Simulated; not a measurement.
The gradient vanishes at this geometry of PbH4 (point group D4h).

```xyz
5

Pb     0.0000     0.0000     0.0000
H      1.8999     0.0000     0.0000
H      0.0000     1.8999     0.0000
H     -1.8999     0.0000     0.0000
H      0.0000    -1.8999     0.0000
```
Charge 0, spin multiplicity 1.

Question: Minimum or saddle, according to PBE/def2-TZVP with def2 ECPs, restricted as run?

Answer: First-order saddle, 2328i cm⁻¹. Vibrational wavenumbers (cm⁻¹): 2328i, 595, 748, 748, 950, 1193, 1363, 1363, 1508. The lowest imaginary mode moves mainly H2, H3, H4, H5. Stepping along it and relaxing lowers the energy by 72.3 kcal/mol: the bonds are kept, in a shape that is tetrahedral (that point against this one: H–Pb 1.77 against 1.90 Å; sorted bond angles differing by up to 71°), and the point group is then Td (minimum). Another start of this set ends 6.22 kcal/mol lower than the final point (H2Pb + H2, closest contact Pb···H 2.50 Å; Cs). Spin–orbit coupling is left out, which matters for heavy atoms.
